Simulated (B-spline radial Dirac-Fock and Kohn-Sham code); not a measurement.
Db: eigenvalues, ΔSCF and the reference

System: the Db atom, 1s2 2s2 2p6 3s2 3p6 3d10 4s2 4p6 4d10 4f14 5s2 5p6 5d10 5f14 6s2 6p6 6d2 7s2 7p1 (an excited configuration).

The density-functional columns are spherical, spin-unpolarised Dirac-Kohn-Sham results without Breit or QED terms: −ε is minus the orbital energy of the initial state and ΔSCF the difference of two total energies. The reference in the last column comes from multi-electron Dirac-Fock with separately optimised hole states, Breit and Lamb-shift corrections added in first order. All numbers are from a radial B-spline solver, in eV; a selection of levels is shown. For the 1s level of heavy atoms much of the gap between ΔSCF and the reference is the Breit and QED part, -1185.9 eV here; for other levels the error of the functional can be larger.

```csv
level,LDA −ε,LDA ΔSCF,Dirac-Fock
K,160964.1,161937.7,160733.7
L1,31717.9,31907.4,31894.3
L2,30806.7,31063.0,30875.7
L3,23243.3,23420.1,23400.0
M1,8334.7,8389.8,8465.4
M2,7898.9,7960.0,7996.6
M3,6097.6,6145.9,6203.0
M4,5410.9,5470.5,5489.7
M5,5079.1,5134.8,5162.8
N1,2285.7,2308.2,2364.9
N2,2078.0,2100.8,2143.7
N3,1578.2,1597.6,1642.4
N4,1251.3,1271.2,1299.1
N5,1165.4,1184.5,1212.9
N6,734.4,755.3,759.9
N7,709.9,730.4,736.0
O1,550.2,560.9,582.6
O2,461.1,471.6,487.1
O3,325.2,334.5,354.2
O4,194.9,203.7,213.8
O5,175.1,183.7,194.1
O6,27.99,35.35,33.14
O7,24.65,31.87,29.89
P1,86.38,92.78,96.96
P2,57.99,64.02,64.12
P3,35.12,40.39,40.28
"P4,5",5.28,9.17,7.91
Q1,8.15,11.37,9.46
"Q2,3",2.42,4.67,4.12
```

Values without a named source are computed, but for edge energies of neutral atoms, which are taken from tables.
